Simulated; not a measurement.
# Energy profile

The step: CH₇NSi ([CH3][SiH2][NH2]) + AsH₃ → CH₇AsSi ([CH3][SiH2][AsH2]) + NH₃; bonds formed: Si1–As7, N2–H6; bonds broken: Si1–N2, H6–As7 (atoms numbered as in the saddle structure below).

Si1  (-0.314, -0.853, 0.602)
N2  (1.114, 0.301, 0.980)
H3  (-0.505, -1.298, 2.026)
H4  (0.170, -2.045, -0.116)
C5  (-1.884, 0.009, 0.106)
H6  (1.308, 0.587, -0.048)
As7  (0.708, 0.225, -2.161)
H8  (0.863, 1.095, 1.566)
H9  (1.916, -0.171, 1.394)
H10  (-2.082, -0.136, -0.955)
H11  (-2.722, -0.365, 0.701)
H12  (-1.799, 1.085, 0.277)
H13  (1.038, 1.720, -2.154)
H14  (2.188, -0.153, -2.217)
(Å)

Electronic energies by CCSD(T) at an estimated basis limit (MP2 extrapolated from triple and quadruple zeta, plus CCSD(T) − MP2 in triple zeta), on PBE0-D4/def2-TZVP structures; CH10AsNSi, singlet; no counterpoise correction. Basis: def2-TZVPP and def2-QZVPP; cores frozen in the correlated methods. Filled d shells of the heavier atoms are correlated. The def2 sets are not built for correlating such inner shells, so the correlated values are less sure here. Extrapolation: Hartree–Fock as exp(−7.88 √X), correlation as X^−2.97.

Q: Give the profile in eV, counted from the separated reactants. (Judge from chemistry; the value comes from the calculation.)

A: By the calculation:
| point | eV |
| --- | --- |
| separated: CH7NSi (linked as [CH3][SiH2][NH2]; Si1, N2, H3, H4, C5, H8, H9, H10, H11, H12; singlet) + AsH3 (H6, As7, H13, H14; singlet) | 0.000 |
| start structure | -0.082 |
| saddle | 1.382 |
| end structure | 0.034 |
| separated: CH7AsSi (linked as [CH3][SiH2][AsH2]; Si1, H3, H4, C5, As7, H10, H11, H12, H13, H14; singlet) + NH3 (N2, H6, H8, H9; singlet) | 0.147 |

T1 diagnostic: at most 0.013.

For scale, one of the runs: CCSD(T)/def2-TZVPP, 292 basis functions, launched by `dft run in.yaml --threads 8 --pin off --events-out ev --progress --plain --max-ram 19148MiB`. The run took 3.5 min on 8 CPU threads of an Arm Neoverse V2 (shared host), with 8.8 GiB of host memory at its peak.
